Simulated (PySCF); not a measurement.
PySCF input (M06-2X/def2-TZVPD):

```python
from pyscf import gto, scf, dft

mol = gto.M(
    atom='''
    Al   -0.00000000   -0.00000000   -1.10003188
    O    -0.00000000   -0.00000000   -2.80814738
    Br    0.00000000    0.00000000    1.05044553
    ''',
    basis='def2-tzvpd',
    charge=1,
    spin=1,
    symmetry='C2v',
    verbose=4,
)

mf = dft.UKS(mol, xc='m062x').density_fit(auxbasis='def2-universal-jkfit')
mf.grids.level = 4
mf.conv_tol = 1e-9
mf.max_cycle = 100
mf.max_memory = 1500
mf.kernel()
if not mf.converged:
    mf = mf.newton()
    mf.kernel(mf.make_rdm1())
mf.analyze()
```

End of the output:

```
Extra cycle  E= -2891.53108858399  delta_E= -2.27e-12  |g|= 1.54e-06  |ddm|= 5.23e-06
converged SCF energy = -2891.53108858399  <S^2> = 0.7543143  2S+1 = 2.0043097
**** SCF Summaries ****
Total Energy =                       -2891.531088583992641
Nuclear Repulsion Energy =             182.583097932088151
One-electron Energy =                -4373.347639648110999
Two-electron Energy =                 1299.233453132030263
Two-electron Coulomb Energy =         1417.592671582799085
DFT Exchange-Correlation Energy =     -118.359218450768779
HOMO-LUMO gap [eV] =                     6.334721673483410
Wave-function symmetry = B2
alpha occupancy for each irrep:     A1   A2   B1   B2
                                    15    1    6    6
beta  occupancy for each irrep:     A1   A2   B1   B2
                                    15    1    6    5
**** MO energy ****
alpha MO #1 (A1 #1), energy= -485.626080813289 occ= 1
alpha MO #2 (A1 #2), energy= -63.6103655226244 occ= 1
alpha MO #3 (A1 #3), energy= -57.4292182287355 occ= 1
alpha MO #4 (B2 #1), energy= -57.4277869253555 occ= 1
alpha MO #5 (B1 #1), energy= -57.4276894294965 occ= 1
alpha MO #6 (A1 #4), energy= -57.194614774544 occ= 1
alpha MO #7 (A1 #5), energy= -19.9377829267472 occ= 1
alpha MO #8 (A1 #6), energy= -9.27599525307745 occ= 1
alpha MO #9 (A1 #7), energy= -7.09796417394669 occ= 1
alpha MO #10 (B2 #2), energy= -7.09213372243027 occ= 1
alpha MO #11 (B1 #2), energy= -7.09183504887637 occ= 1
alpha MO #12 (A1 #8), energy= -4.72170959396751 occ= 1
alpha MO #13 (B2 #3), energy= -3.22726148233295 occ= 1
alpha MO #14 (B1 #3), energy= -3.2260265097665 occ= 1
alpha MO #15 (A1 #9), energy= -3.22142035997634 occ= 1
alpha MO #16 (A1 #10), energy= -3.13175113546973 occ= 1
alpha MO #17 (B2 #4), energy= -3.12961489888629 occ= 1
alpha MO #18 (B1 #4), energy= -3.12938114173834 occ= 1
alpha MO #19 (A1 #11), energy= -3.1239362522844 occ= 1
alpha MO #20 (A2 #1), energy= -3.12393439716595 occ= 1
alpha MO #21 (A1 #12), energy= -1.35018217145301 occ= 1
alpha MO #22 (A1 #13), energy= -1.10533164963918 occ= 1
alpha MO #23 (A1 #14), energy= -0.748925541498409 occ= 1
alpha MO #24 (B2 #5), energy= -0.746697697326445 occ= 1
alpha MO #25 (B1 #5), energy= -0.687630199255082 occ= 1
alpha MO #26 (A1 #15), energy= -0.681934157121269 occ= 1
alpha MO #27 (B2 #6), energy= -0.610920222103982 occ= 1
alpha MO #28 (B1 #6), energy= -0.609965431462376 occ= 1
alpha MO #29 (A1 #16), energy= -0.311199525972384 occ= 0
alpha MO #30 (B2 #7), energy= -0.245929234718274 occ= 0
alpha MO #31 (B1 #7), energy= -0.238522144674116 occ= 0
alpha MO #32 (A1 #17), energy= -0.125613208481766 occ= 0
alpha MO #33 (A1 #18), energy= -0.105467840262567 occ= 0
alpha MO #34 (A2 #2), energy= -0.104966769392094 occ= 0
alpha MO #35 (A1 #19), energy= -0.10473959994274 occ= 0
alpha MO #36 (B2 #8), energy= -0.0945545473766085 occ= 0
alpha MO #37 (B1 #8), energy= -0.0935098596343096 occ= 0
alpha MO #38 (A1 #20), energy= -0.0720773773259827 occ= 0
alpha MO #39 (B2 #9), energy= -0.0500004475290599 occ= 0
alpha MO #40 (B1 #9), energy= -0.0465884060005557 occ= 0
alpha MO #41 (A1 #21), energy= -0.0172195094622094 occ= 0
alpha MO #42 (A1 #22), energy= 0.00597201257989092 occ= 0
alpha MO #43 (A2 #3), energy= 0.00621220681112344 occ= 0
alpha MO #44 (A1 #23), energy= 0.0080889846616497 occ= 0
alpha MO #45 (B2 #10), energy= 0.0136945508765631 occ= 0
alpha MO #46 (B1 #10), energy= 0.0186074150901376 occ= 0
alpha MO #47 (A1 #24), energy= 0.0453896857842053 occ= 0
alpha MO #48 (A2 #4), energy= 0.0463918258763822 occ= 0
alpha MO #49 (B2 #11), energy= 0.0464701157260823 occ= 0
alpha MO #50 (A1 #25), energy= 0.0465250114231591 occ= 0
alpha MO #51 (B1 #11), energy= 0.0473644376257276 occ= 0
alpha MO #52 (A1 #26), energy= 0.0597128867852257 occ= 0
alpha MO #53 (B2 #12), energy= 0.0715984040119455 occ= 0
alpha MO #54 (B1 #12), energy= 0.0738093274764662 occ= 0
alpha MO #55 (A1 #27), energy= 0.124468972070837 occ= 0
alpha MO #56 (B2 #13), energy= 0.147417167436879 occ= 0
alpha MO #57 (B1 #13), energy= 0.153052816153549 occ= 0
alpha MO #58 (A1 #28), energy= 0.16853021876244 occ= 0
alpha MO #59 (A1 #29), energy= 0.208219748352894 occ= 0
alpha MO #60 (A2 #5), energy= 0.266006135979212 occ= 0
alpha MO #61 (A1 #30), energy= 0.266844613865772 occ= 0
alpha MO #62 (A1 #31), energy= 0.296217290543483 occ= 0
alpha MO #63 (A2 #6), energy= 0.296258333686918 occ= 0
alpha MO #64 (B2 #14), energy= 0.30500283450665 occ= 0
alpha MO #65 (B1 #14), energy= 0.306077811564629 occ= 0
alpha MO #66 (A1 #32), energy= 0.334852605202908 occ= 0
alpha MO #67 (B2 #15), energy= 0.345161862745215 occ= 0
alpha MO #68 (B1 #15), energy= 0.347630335258943 occ= 0
alpha MO #69 (A1 #33), energy= 0.359462555250534 occ= 0
alpha MO #70 (B2 #16), energy= 0.396931915374545 occ= 0
alpha MO #71 (B1 #16), energy= 0.400128025751986 occ= 0
alpha MO #72 (A1 #34), energy= 0.401651239741371 occ= 0
alpha MO #73 (B1 #17), energy= 0.493561954460336 occ= 0
alpha MO #74 (B2 #17), energy= 0.493614767752094 occ= 0
alpha MO #75 (A1 #35), energy= 0.518935068218191 occ= 0
alpha MO #76 (A2 #7), energy= 0.557416400580377 occ= 0
alpha MO #77 (A1 #36), energy= 0.557617052195328 occ= 0
alpha MO #78 (B2 #18), energy= 0.621831906544411 occ= 0
alpha MO #79 (B1 #18), energy= 0.624088618751479 occ= 0
alpha MO #80 (A2 #8), energy= 0.636518359337919 occ= 0
alpha MO #81 (A1 #37), energy= 0.636568836117924 occ= 0
alpha MO #82 (B2 #19), energy= 0.681742622249322 occ= 0
alpha MO #83 (B1 #19), energy= 0.690658665013158 occ= 0
alpha MO #84 (A1 #38), energy= 0.704642729787066 occ= 0
alpha MO #85 (A1 #39), energy= 0.724645755115237 occ= 0
alpha MO #86 (B2 #20), energy= 0.776279518835796 occ= 0
alpha MO #87 (B1 #20), energy= 0.781453564569544 occ= 0
alpha MO #88 (A1 #40), energy= 0.840209499729752 occ= 0
alpha MO #89 (A1 #41), energy= 0.949767910447356 occ= 0
alpha MO #90 (A1 #42), energy= 1.1016540615389 occ= 0
alpha MO #91 (A1 #43), energy= 1.32122461427664 occ= 0
alpha MO #92 (A2 #9), energy= 1.32122784022804 occ= 0
alpha MO #93 (B2 #21), energy= 1.33502932250887 occ= 0
alpha MO #94 (B1 #21), energy= 1.33502951492171 occ= 0
alpha MO #95 (B2 #22), energy= 1.34040265168391 occ= 0
alpha MO #96 (B1 #22), energy= 1.3422930305936 occ= 0
alpha MO #97 (A1 #44), energy= 1.40966984520561 occ= 0
alpha MO #98 (A2 #10), energy= 1.41018613839775 occ= 0
alpha MO #99 (A1 #45), energy= 1.41240535655168 occ= 0
alpha MO #100 (A1 #46), energy= 1.52553672667035 occ= 0
alpha MO #101 (A2 #11), energy= 1.52645235714997 occ= 0
alpha MO #102 (B2 #23), energy= 1.53980223553837 occ= 0
[...]
```
